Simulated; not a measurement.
Results of a calculation; reference values are marked as such.
U62+, 30 electrons, occupied as [Ar] 3d10 4s2.

Level of theory: scalar-relativistic Kohn-Sham, BLYP, spin-polarised, spherical densities, finite nucleus; Fermi nuclear charge, rms radius 5.8571 fm (a radial shooting solver on a logarithmic mesh with Libxc functionals).

Energy parts (hartree):
part                       energy
total                 -24656.7681
kinetic                29474.4334
electron-nucleus      -57662.2987
Hartree                 3854.5736
exchange-correlation    -323.4763

Orbitals (lengths in bohr, moments of r in powers of bohr; r(90%) holds 90 % of the orbital's charge):
| orbital | occ. | eigenvalue (hartree) | r(90%) |
|---|---|---|---|
| 1s | 2 | -4402.276 | 0.0253 |
| 2s | 2 | -935.9811 | 0.0893 |
| 2p | 6 | -801.9684 | 0.0871 |
| 3s | 2 | -333.0934 | 0.213 |
| 3p | 6 | -295.3947 | 0.221 |
| 3d | 10 | -264.1597 | 0.206 |
| 4s | 2 | -165.4183 | 0.403 |

The highest occupied level is 4s at -4501.3 eV. The electron density at the nucleus is 6.784e+06 e/bohr^3 (large components only). Summed over all electrons, <r^2> = 0.6223 bohr^2, which gives a Langevin (diamagnetic) susceptibility term of -0.493 x 10^-6 cm^3/mol.

Timing: the run behind this needed 0.16 s on one thread (processor not recorded).
